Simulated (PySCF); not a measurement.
This script is equivalent to a calculation on Lr⁹¹⁺ (lawrencium, charge +91).

```python
from pyscf import gto, scf, dft, mp, cc
mol = gto.M(atom="Lr 0 0 0", charge=91, spin=0, symmetry="D2h",
            basis=gto.etbs([(0, 16, 38, 2.5), (1, 13, 49, 2.5), (2, 4, 180, 2.7), (3, 4, 260, 2.7)]),
            nucmod="G")
mf = scf.UHF(mol).sfx2c1e()
mf.irrep_nelec = {'Ag': (3, 3), 'B1u': (1, 1), 'B2u': (1, 1), 'B3u': (1, 1)}
mf.kernel()
```

Task: What total energy does it give?

Result: -24891.12865 hartree (calculated).

Task: Which occupied shell lies highest, and where?

Result: 3s, at -16062.6 eV.

Spin-orbit coupling, which splits the p, d and f shells strongly at this Z, is absent.
